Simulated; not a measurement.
Reaction (redistribution): `C[Si](C)(N)F` + `[PH2][GeH2][SH]` → `C[Si](N)(F)P` + `[CH3][GeH2][SH]`

Isolated molecules relaxed with PBE0-D4/def2-TZVP; ΔE leaves out vibrations. CBS: MP2 limit from def2 TZ/QZ plus the TZ coupled-cluster correction, frozen cores. DFT in def2-TZVPP. For Ge outer-core shells are correlated without core-valence functions, which leaves a few kJ/mol of doubt a bond. Scalar relativity is left out up to krypton. One conformer a species, not always the lowest.

`C[Si](C)(N)F`:

Z-matrix (Å, degrees):
```
C
Si 1 1.856
H 1 1.093 2 110.9
H 1 1.092 2 111.1 3 -120.2
H 1 1.092 2 110.7 3 119.3
C 2 1.856 1 114.8 3 179.0
N 2 1.707 1 108.9 3 56.6
F 2 1.615 1 106.0 3 -64.5
H 6 1.093 2 110.9 1 -178.9
H 6 1.092 2 111.1 1 -58.7
H 6 1.092 2 110.7 1 61.8
H 7 1.007 2 120.9 1 -43.3
H 7 1.007 2 120.9 1 169.1
```

`[PH2][GeH2][SH]`:

Cartesian coordinates in Å:
```
P 0.763 1.079 -1.267
Ge -0.845 -0.165 -0.152
S -0.298 -0.724 1.935
H 1.065 1.863 -0.122
H 1.791 0.137 -0.993
H -1.136 -1.431 -0.978
H -2.124 0.671 0.006
H 0.785 -1.430 1.572
```

`C[Si](N)(F)P`:

```xyz
12

C     1.293    0.733    0.361
Si   -0.080   -0.492    0.128
N    -1.342   -0.124    1.208
F     0.565   -1.949    0.371
P    -1.021   -0.644   -1.906
H     1.652    0.715    1.394
H     0.956    1.746    0.131
H     2.136    0.493   -0.289
H    -2.232   -0.590    1.157
H    -1.161    0.236    2.131
H     0.214   -0.883   -2.564
H    -0.979    0.759   -2.123
```

`[CH3][GeH2][SH]`:

Z-matrix (Å, degrees):
```
C
Ge 1 1.945
H 1 1.090 2 110.0
H 1 1.091 2 110.0 3 119.9
H 1 1.090 2 110.0 3 -120.1
S 2 2.231 1 105.6 3 60.1
H 2 1.541 1 111.7 3 178.9
H 2 1.541 1 111.7 3 -58.7
H 6 1.343 2 95.0 1 -179.9
```

| level | ΔE (kJ/mol) |
| --- | --- |
| PBE0-D4 | 22.6 |
| HF/def2-TZVPP | 23.9 |
| MP2/def2-TZVPP | 20.8 |
| HF/CBS(def2) | 23.9 |

Problem. What does CCSD(T)/CBS give? (Best estimate.)

Solution. The program gave: +20.8 kJ/mol. The listed levels differ from it by 1.8, 3.1, 0.0, 3.1 kJ/mol.

Largest T1 diagnostic among the species: 0.012.

CCSD(T)/CBS has its own doubt, a few kJ/mol and more with outer-core shells, so smaller differences from it don't rank the levels.

Wall-clock times of runs on species here (8 to 13 atoms): PBE0-D4/def2-TZVPP single point (4 runs), 2.6 to 4.4 s each on 2 to 4 threads; PBE0-D4/def2-TZVP relaxation (4 runs), 17 to 46 s each on 2 to 4 threads; CCSD(T)/def2-TZVPP single point (4 runs), 5.5 s to 2.9 min each on 2 to 4 threads, plus one NVIDIA H100 GPU for one of the runs; PBE0-D4/def2-TZVP vibrational analysis (3 runs), 91 s to 2.5 min each on 2 to 4 threads. They ran on various AMD EPYC, Arm Neoverse and Intel Xeon processors. The hosts and some GPUs were shared, and the program was a development build.
